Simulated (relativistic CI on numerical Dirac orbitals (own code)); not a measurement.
Radial Dirac CI calculation of Gd: levels, rates and radial parameters.

Command:

```sh
python run_levels.py task.json out
```

Input:

```
atom Gd  Z=64  charge=0  electrons=64
nucleus A=158  rms_radius_fm=5.1569
hamiltonian dirac-coulomb  breit=on  qed=on  c_scale=1
orbitals kli  potential=per-configuration
slater_scale 0.85
correlation p86
mixing on
configurations
  [Xe] 4f7 5d 6s2
  [Xe] 4f8 6s2
  [Xe] 4f7 6s2 6p
end
```

Hardware: one thread of Neoverse-V2, on a shared host. Rates were computed among at most 189 levels.

**Question.** How large is the problem, and how long does it take?

**Answer.** 5329 determinants at the lowest M give 5329 levels; 79 SCF iterations in all; about 7.1 s of CPU and 0.24 GiB at the peak.
